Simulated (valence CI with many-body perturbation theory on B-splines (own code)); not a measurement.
Results of a calculation; reference values are marked as such.
## From CI to CI+MBPT in Rg48+

Method: relativistic CI+MBPT: three valence electrons over a frozen Dirac-Fock core [Kr] 4d10 4f14, a basis of 11 s, 11 p, 9 d, 7 f, 5 g, 2 h, 1 i functions for each j, with the one-electron correlation potential Σ1 (screened to all orders), the two-electron term Σ2, the three-electron term Σ3, Breit, model QED; selected single and double excitations, second order for the rest (own B-spline code, finite nucleus).

The last digits are not significant, and no measured levels were compared; by estimate large intervals hold to a few tenths of a per cent, small ones and those within an open d or f shell to about a per cent. The list stops below the first excitations out of the core. The start configuration was taken from a lighter ion of the sequence.

Each rung adds one term. CI alone is the Dirac-Coulomb CI over the frozen core; QED comes last and gives the full result, which names the levels. Energies are above (5s^2 5p1/2) J=1/2 on the same rung, in × 10³ cm⁻¹.

Levels are named by their leading jj configuration (3d3/2^4 stands for four electrons in 3d with j = 3/2), which in mixed levels can hold well under half, so a name can repeat and another be missing. Letters in brackets count levels of one name in rising energy.

| Level | CI alone | + Σ1 | + Σ2 | + Σ3 | + Breit | Full |
| --- | --- | --- | --- | --- | --- | --- |
| (5s 5p1/2^2) J=1/2 | 895.04 | 894.08 | 894.69 | 894.70 | 907.71 | 893.87 |
| (5s^2 5p3/2) J=3/2 | 2091.9 | 2101.2 | 2104.8 | 2104.9 | 2082.5 | 2082.5 |
| (5s 5p1/2 5p3/2) J=3/2 [a] | 2880.2 | 2888.4 | 2899.9 | 2900.2 | 2890.7 | 2876.9 |
| (5s 5p1/2 5p3/2) J=5/2 | 2947.1 | 2955.4 | 2962.7 | 2962.8 | 2952.9 | 2939.2 |
| (5s 5p1/2 5p3/2) J=3/2 [b] | 3027.8 | 3036.2 | 3036.3 | 3036.3 | 3026.4 | 3012.8 |
| (5s 5p1/2 5p3/2) J=1/2 | 3036.2 | 3044.6 | 3041.1 | 3041.2 | 3031.5 | 3017.8 |

How does the ionisation energy move along the ladder, and which term matters most?

CI alone 2269.3, + Σ1 2273.0, + Σ2 2273.7, + Σ3 2273.7, + Breit 2269.0, + QED 2268.6 eV. The largest step is Breit, -4.7 eV.

Run time: the calculation behind this needed 78 s of wall time on one thread of Arm Neoverse V2. The host was shared, so the time is rough.
